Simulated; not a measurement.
Two structures of CH₆AlNO, closed shell, reached by relaxing down either side of one saddle point (PBE0-D4/def2-TZVP). Energies are electronic, without zero-point energy. Basis: def2-TZVPP and def2-QZVPP; cores frozen in the correlated methods. Extrapolation: Hartree–Fock as exp(−7.88 √X), correlation as X^−2.97. First:

```
10
angstrom
Al -0.4815 -0.0316 1.4218
N 0.4361 -0.6865 0.0598
C 0.5793 -0.1861 -1.2891
O -1.3860 1.3968 1.2891
H -1.4672 1.9360 0.5059
H -0.4697 -0.7828 2.8040
H 0.9559 -1.5404 0.2012
H 1.6197 0.0527 -1.5408
H 0.2095 -0.8935 -2.0413
H 0.0041 0.7354 -1.4107
```

Second:

```xyz
10
angstrom
Al -0.9958 0.0328 1.4786
N 0.5474 0.2148 0.1756
C 0.3206 -0.2603 -1.1991
O -1.4103 1.5662 1.7566
H 0.5567 1.2355 0.2163
H -1.2086 -1.5241 1.6878
H 1.4444 -0.1150 0.5196
H 1.1315 0.0262 -1.8710
H 0.2244 -1.3459 -1.1952
H -0.6102 0.1699 -1.5694
```

(1) Which bonds change from the first to the second?

(2) Give the saddle point's structure and its height above each. (An estimate is asked for; the value comes from the calculation.)

No T1 diagnostic of these runs exceeds 0.022.

## Answers

(1) CH₆AlNO ([CH3][NH][AlH][OH]) → CH₅N ([CH3][NH2]) + AlHO ([O][AlH]) (still joined by a long Al–N bond); bonds formed: N2–H5; bonds broken: O4–H5; bonds weakened to dative contacts: Al1–N2.

(2) By the calculation: 51.36 kcal/mol above the first and 7.82 kcal/mol above the second (CCSD(T) at an estimated basis limit (MP2 extrapolated from triple and quadruple zeta, plus CCSD(T) − MP2 in triple zeta)).
```xyz
10
angstrom
Al -0.9210 -0.0758 1.4741
N 0.5156 0.0656 0.1741
C 0.3662 -0.2448 -1.2450
O -0.9449 1.5696 1.4177
H 0.0793 1.1319 0.5283
H -1.5090 -1.4197 2.0422
H 1.4721 -0.0709 0.4788
H 1.0862 0.3078 -1.8538
H 0.4895 -1.3123 -1.4451
H -0.6340 0.0486 -1.5713
```

Labels in which every atom is bracketed show which atoms are joined, not bond orders.

For scale, one of the runs: CCSD(T)/def2-TZVPP, 219 basis functions, launched by `dft run in.yaml --threads 4 --pin off --events-out ev --progress --plain --max-ram 9574MiB`. Hardware: 4 CPU threads of an Arm Neoverse V1, shared host. Wall time 60 s; peak host memory 3.4 GiB.
